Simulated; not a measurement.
Valence configurations of Rn II. Calculated with a radial shooting solver on a logarithmic mesh with Libxc functionals: Dirac Kohn-Sham, PBE, spin-unpolarised, spherical densities, finite nucleus; open shells fill j = l - 1/2 first; Fermi nuclear charge, rms radius 5.6915 fm. Energies are relative to [Hg] 6p5; eigenvalues in eV.

| valence | E (eV) | e(4f5/2) | e(4f7/2) | e(5d3/2) | e(5d5/2) | e(6p1/2) |
|---|---|---|---|---|---|---|
| [Hg] 6p5 | 0.000 | -228.75 | -221.71 | -57.700 | -53.276 | -18.681 |
| [Xe] 4f14 5d10 6s1 6p6 | 15.818 | -230.76 | -223.72 | -59.517 | -55.069 | -19.617 |
| [Xe] 4f14 5d9 6s2 6p6 | 40.405 | -235.89 | -228.84 | -62.880 | -58.303 | -20.382 |
| [Xe] 4f14 5d9.5 6s2 6p5.5 | 19.734 | -232.32 | -225.27 | -60.300 | -55.800 | -19.539 |
| [Xe] 4f13.5 5d10 6s2 6p5.5 | 106.11 | -240.08 | -232.95 | -61.514 | -56.905 | -19.625 |
| [Xe] 4f13 5d10 6s2 6p6 | 217.53 | -251.55 | -244.33 | -65.369 | -60.575 | -20.564 |

NIST lists [Hg] 6p5 as the ground configuration; this level of theory agrees among the configurations tried. The energies are those of spherical spin-averaged densities, not of single terms.

Timing: 6 timed runs behind this needed 0.26 to 0.3 s of wall time each (median 0.28 s), on one thread of Intel Xeon Platinum 8259CL. The hosts were shared with other jobs, which can slow a run.
